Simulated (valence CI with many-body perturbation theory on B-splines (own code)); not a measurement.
Which ion has this spectrum?

A relativistic CI+MBPT calculation for an atom or ion with 33 electrons gives these levels (eV):

| J | Parity | E | g |
| --- | --- | --- | --- |
| 3/2 | odd | 0.00 | 1.33 |
| 3/2 | even | 250.84 | 0.78 |
| 5/2 | even | 359.24 | 1.19 |
| 3/2 | odd | 481.84 | 1.46 |
| 5/2 | odd | 489.66 | 1.19 |
| 1/2 | odd | 500.42 | 0.65 |
| 5/2 | odd | 631.32 | 0.85 |
| 5/2 | even | 656.71 | 1.46 |
| 7/2 | odd | 664.96 | 1.13 |
| 1/2 | even | 680.36 | 2.02 |
| 3/2 | even | 682.17 | 1.18 |
| 5/2 | even | 730.75 | 0.96 |
| 3/2 | even | 732.25 | 0.89 |
| 1/2 | even | 732.27 | 0.19 |

The energies are calculated, and their last digits are not significant.

(1) Which is it?
A. No69+
B. Md68+
C. Cf65+
D. Fm67+

Answers

(1) D. Fm67+, ground level (4s^2 4p1/2^2 4p3/2) J=3/2.

Cost: the run behind this took 5 min on one thread of Arm Neoverse V2. The host was shared with other jobs, which can slow a run.
